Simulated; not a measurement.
Born–Oppenheimer molecular dynamics of CH2FNOSi (7 atoms, charge 0, multiplicity 1). It starts from a relaxed structure.

These are results of RKS PBE0/STO-3G, not measurements.

```json
{
 "ensemble": "NVE (Milne-controlled integrator)",
 "time step": "0.5 fs",
 "steps asked": "600",
 "starting velocities drawn for": "1000 K",
 "seed": "954797"
}
```

Frames 0.5 fs apart, positions in Å.

Velocities at 290.0 fs (Å/ps):

```
F 6.02 -7.74 4.08
Si 1.91 7.52 -5.05
N 7.24 -0.22 0.23
C -9.10 1.46 -0.69
O -8.46 -5.68 4.09
H -19.54 -1.05 22.09
H -4.93 13.10 -18.14
```

```xyz
7
Properties=species:S:1:pos:R:3 time_fs=290.0 energy_less_start_eV=0.146 T=773
F -2.065 -0.440 0.633
Si -0.684 0.450 0.454
N 0.083 0.382 -1.270
C 0.890 -0.505 -0.668
O 0.634 -0.714 0.706
H -0.727 1.520 1.367
H 1.675 -1.032 -1.210
7
Properties=species:S:1:pos:R:3 time_fs=290.5 energy_less_start_eV=0.153 T=763
F -2.062 -0.444 0.635
Si -0.683 0.454 0.451
N 0.087 0.382 -1.270
C 0.886 -0.504 -0.668
O 0.630 -0.717 0.708
H -0.736 1.521 1.379
H 1.674 -1.026 -1.219
7
Properties=species:S:1:pos:R:3 time_fs=291.0 energy_less_start_eV=0.163 T=748
F -2.059 -0.447 0.637
Si -0.682 0.457 0.449
N 0.090 0.382 -1.269
C 0.881 -0.503 -0.669
O 0.625 -0.720 0.710
H -0.746 1.524 1.392
H 1.673 -1.021 -1.228
7
Properties=species:S:1:pos:R:3 time_fs=291.5 energy_less_start_eV=0.178 T=725
F -2.055 -0.451 0.639
Si -0.681 0.461 0.446
N 0.094 0.382 -1.269
C 0.876 -0.503 -0.669
O 0.622 -0.723 0.712
H -0.754 1.529 1.405
H 1.673 -1.017 -1.235
7
Properties=species:S:1:pos:R:3 time_fs=292.0 energy_less_start_eV=0.200 T=691
F -2.052 -0.455 0.641
Si -0.681 0.464 0.443
N 0.097 0.382 -1.268
C 0.872 -0.502 -0.670
O 0.618 -0.726 0.713
H -0.763 1.535 1.419
H 1.674 -1.015 -1.242
7
Properties=species:S:1:pos:R:3 time_fs=292.5 energy_less_start_eV=0.229 T=646
F -2.049 -0.458 0.643
Si -0.680 0.467 0.441
N 0.100 0.382 -1.268
C 0.868 -0.501 -0.670
O 0.614 -0.728 0.715
H -0.771 1.542 1.432
H 1.675 -1.012 -1.247
7
Properties=species:S:1:pos:R:3 time_fs=293.0 energy_less_start_eV=0.262 T=595
F -2.045 -0.461 0.644
Si -0.680 0.470 0.438
N 0.103 0.383 -1.267
C 0.863 -0.501 -0.670
O 0.610 -0.731 0.716
H -0.778 1.550 1.444
H 1.675 -1.011 -1.250
7
Properties=species:S:1:pos:R:3 time_fs=293.5 energy_less_start_eV=0.296 T=542
F -2.042 -0.464 0.646
Si -0.680 0.473 0.435
N 0.106 0.384 -1.266
C 0.860 -0.501 -0.670
O 0.606 -0.734 0.717
H -0.785 1.556 1.455
H 1.675 -1.010 -1.251
7
Properties=species:S:1:pos:R:3 time_fs=294.0 energy_less_start_eV=0.328 T=493
F -2.038 -0.467 0.648
Si -0.680 0.476 0.433
N 0.108 0.385 -1.265
C 0.856 -0.501 -0.671
O 0.603 -0.736 0.718
H -0.791 1.563 1.464
H 1.674 -1.009 -1.250
7
Properties=species:S:1:pos:R:3 time_fs=294.5 energy_less_start_eV=0.353 T=453
F -2.034 -0.470 0.650
Si -0.680 0.479 0.431
N 0.110 0.386 -1.264
C 0.853 -0.501 -0.671
O 0.599 -0.739 0.719
H -0.796 1.568 1.470
H 1.672 -1.008 -1.247
7
Properties=species:S:1:pos:R:3 time_fs=295.0 energy_less_start_eV=0.371 T=426
F -2.030 -0.473 0.651
Si -0.680 0.481 0.428
N 0.112 0.388 -1.263
C 0.851 -0.502 -0.671
O 0.596 -0.741 0.720
H -0.800 1.572 1.473
H 1.669 -1.008 -1.243
7
Properties=species:S:1:pos:R:3 time_fs=295.5 energy_less_start_eV=0.380 T=413
F -2.026 -0.476 0.653
Si -0.681 0.484 0.426
N 0.114 0.390 -1.262
C 0.849 -0.504 -0.671
O 0.593 -0.744 0.720
H -0.803 1.574 1.474
H 1.666 -1.009 -1.236
```

Of the whole run (300 fs, mean temperature of the second half 508 K): The conserved energy stayed within 0.012 meV per atom of its start (net change -0.0016 meV per atom), so the integration is sound. The temperature averaged 0.51 of the 1000 K drawn at the start: a run that starts near a minimum puts about half its kinetic energy into the potential. A run of 0.3 ps of so small a system gives no equilibrium averages. Limits of this set-up: minimal basis.

Run time: 12 min on 1 thread of Arm Neoverse V2, with other jobs on the host, peak memory 0.088 GiB.
